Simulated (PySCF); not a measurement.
Isomers of H6OSi3. Isolated molecules, 0 K electronic values unless said otherwise. One relaxed conformer stands for each flexible species; it need not be the lowest. Strings in code marks are SMILES.

Level of theory: r2SCAN-D4/def2-TZVP (PySCF). All candidates: neutral, multiplicity 1. Excitations are Tamm–Dancoff values on a coarser integration grid. The basis has no diffuse functions, so Rydberg states are missing or too high.

| Item | Result |
|---|---|
| S1 excitation (TDA) | 4.17 eV |
| brightest of the four lowest singlets (TDA) | 4.25 eV |
| LUMO | -2.67 eV |

Q: Which member has these values?
A. `O1[SiH2][SiH2][SiH2]1`
B. `O[Si](=[SiH2])[SiH3]` (H–O–Si–Si torsion 29°)
C. `[SiH2]=[SiH]O[SiH3]` (Si–Si–O–Si torsion 24°)
D. `O/[SiH]=[SiH]/[SiH3]` (H–O–Si–Si torsion 22°)

A: D, `O/[SiH]=[SiH]/[SiH3]` (H–O–Si–Si torsion 22°). The others give `[SiH2]=[SiH]O[SiH3]` (Si–Si–O–Si torsion 24°): 4.03 eV, 4.48 eV, -2.70 eV; `O[Si](=[SiH2])[SiH3]` (H–O–Si–Si torsion 29°): 3.76 eV, 4.18 eV, -2.69 eV; `O1[SiH2][SiH2][SiH2]1`: 5.51 eV, 5.51 eV, -1.39 eV
